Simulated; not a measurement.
Reactions of ClF2H2NSi, SMILES `N[Si](F)(F)Cl`.

Isolated molecules relaxed with PBE0-D4/def2-TZVP; ΔE leaves out vibrations. CCSD(T)/CBS is the MP2 limit (def2-TZVPP, def2-QZVPP) plus CCSD(T) − MP2 in def2-TZVPP, frozen cores. This one scheme is used for every species. Functionals use def2-TZVPP. Open shells (•) are unrestricted, without spin–orbit coupling. Elements past krypton have def2 core potentials. For Br, Ge, I outer-core shells are correlated without core-valence functions, which leaves a few kJ/mol of doubt a bond. Scalar relativity is left out up to krypton. One conformer a species, not always the lowest.

| reaction | r2SCAN-D4 (kJ/mol) |
| --- | --- |
| `N[Si](F)(F)Cl` + `C[SiH2]N` → `N[SiH2]C[Si](N)(F)F` + HCl | 74 |
| `N[Si](F)(F)Cl` + `[SH][GeH2][Cl]` → `F[Si](F)(Cl)[S][GeH2][Cl]` + NH₃ | 10 |
| `N[Si](F)(F)Cl` + H₂S → `F[Si](F)(S)Cl` + NH₃ | 14 |
| `N[Si](F)(F)Cl` + `CC[SiH2]N` → `N[SiH2]C[Si](N)(F)F` + `CCl` | 86 |
| `N[Si](F)(F)Cl` + `F/C(Br)=C(/F)I` → `N[Si](F)(Cl)Br` + `FC(F)=C(F)I` | 69 |
| `N[Si](F)(F)Cl` + HI → `F[Si](F)(Cl)I` + NH₃ | 1 |
| `N[Si](F)(F)Cl` + CH₃OH → `CO[Si](N)(F)F` + HCl | -17 |
| `N[Si](F)(F)Cl` + `[OH]`• → `[NH][Si](F)(F)Cl`• + H₂O | -17 |
| `N[Si](F)(F)Cl` + `NB[SiH2]N` → `N[Si](N)(F)F` + `NB[SiH2]Cl` | -41 |
| `N[Si](F)(F)Cl` + `COB(F)Cl` → `CO[Si](N)(F)Cl` + `FB(F)Cl` | 32 |

(1) Give the CCSD(T)/CBS values in the same order. (Estimate.)

Largest T1 diagnostic: 0.013, for `NB[SiH2]N`.

## Answers

(1) Computed: 71, 10, 16, 86, 77, -2, -21, -15, -44, 33 kJ/mol.

Wall times of runs on species here (2 to 15 atoms): PBE0-D4/def2-TZVPP single point (27 runs), 0.2 to 12 s each on 2 to 4 threads, plus one NVIDIA H100 GPU for 2 of the runs; PBE0-D4/def2-TZVP vibrational analysis (24 runs), 0.8 s to 6.4 min each on 2 to 4 threads. They ran on various AMD EPYC and Arm Neoverse processors (where recorded). Some hosts and some GPUs were shared, so the times are rough. The program was a development build.
